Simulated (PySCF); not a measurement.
NICS in isomers of C6H11OPSi.

Definitions: NICS(0) = −σiso at the ring centroid; NICS(1) = −σiso and NICS(1)zz = −σzz at ±1 Å along the ring normal z. Level: GIAO PBE0/pcSseg-1 (PySCF, non-relativistic, gas phase) on the GFN2-xTB geometries, one conformer each. Atom numbers follow the mapped SMILES.

Question: Order these rings by mean NICS(1)zz, lowest (most negative) first (ppm).
A. ring C3–C4–C6–C7–P8 in `[CH3:1][O:2][c:3]1[c:4]([SiH3:5])[cH:6][cH:7][p:8]1[CH3:9]`
B. ring C3–C4–C6–P7–C9 in `[CH2:1]=[CH:2][C:3]1=[C:4]([SiH3:5])[CH2:6][P@H:7](=[O:8])[CH2:9]1`
C. ring Si5–C7–C8–O9 in `[CH2:1]=[CH:2][C:3](=[CH2:4])[Si@@:5]1([PH2:6])[CH2:7][CH2:8][O:9]1`
D. ring P2–C5–C6–C7–C8–C9 in `[O:1]=[P:2]1([CH2:3][SiH3:4])[CH:5]=[CH:6][CH2:7][CH:8]=[CH:9]1`
E. ring C5–C6–C7–C8–O9 in `[CH3:1][P:2]([CH2:3][SiH3:4])[c:5]1[cH:6][cH:7][cH:8][o:9]1`
F. ring C5–O6–C7–C8–P9 in `[CH3:1][Si:2]([CH3:3])([CH3:4])[c:5]1[o:6][cH:7][cH:8][p:9]1`
G. ring C2–C3–P4–C7–C8 in `[CH3:1][c:2]1[cH:3][p:4]([CH2:5][OH:6])[cH:7][c:8]1[SiH3:9]`

Answer: F (-27.9), E (-26.2), G (-12.9), A (-8.3), D (-2.5), B (-0.8), C (3.0).

| SMILES | ring | NICS(0) | NICS(1) | NICS(1)zz | HOMA | rms pucker (Å) | ring atoms with four or more neighbours |
| --- | --- | --- | --- | --- | --- | --- | --- |
| C[Si](C)(C)c1occp1 | 5-membered ring with O and P; formal bonds all aromatic | -12.0 | -11.7 | -27.9 | 0.48 | 0.00 | 0 |
| CP(C[SiH3])c1ccco1 | 5-membered ring with O; formal bonds all aromatic | -11.4 | -10.4 | -26.2 | 0.48 | 0.00 | 0 |
| Cc1cp(CO)cc1[SiH3] | 5-membered ring with P; bonds drawn aromatic by RDKit's count | -4.7 | -6.5 | -12.9 | 0.05 | 0.03 | 0 |
| COc1c([SiH3])ccp1C | 5-membered ring with P; bonds drawn aromatic by RDKit's count | -3.7 | -5.1 | -8.3 | 0.01 | 0.04 | 0 |
| O=P1(C[SiH3])C=CCC=C1 | 6-membered ring with P; formal bonds 2 double, 4 single | -1.1 | -2.9 | -2.5 | – | 0.17 | 2 |
| C=CC1=C([SiH3])C[P@H](=O)C1 | 5-membered ring with P; formal bonds 1 double, 4 single | -2.5 | -3.9 | -0.8 | – | 0.15 | 3 |
| C=CC(=C)[Si@@]1(P)CCO1 | 4-membered ring with O and Si; formal bonds all single | -1.4 | 0.1 | 3.0 | – | 0.01 | 3 |

NICS(0) gives another order. The isotropic NICS(1) gives another order. Over the 4 rings with a HOMA value its correlation coefficient with NICS(1)zz is -0.99. HOMA uses Krygowski's 1993 parameters; it is left out where a ring has a four-coordinate atom, a triple bond, no multiple bond or a kind of bond without parameters. NICS(1) and NICS(1)zz are means over the two faces.

Cost: 7 timed runs behind this (PBE0/pcSseg-1 NMR shielding; inputs of 20 atoms) needed 40 s to 2.8 min of wall time each (median 52 s), on one thread of various Arm Neoverse and Intel Xeon processors (where recorded). Some hosts were shared, so the times are rough.
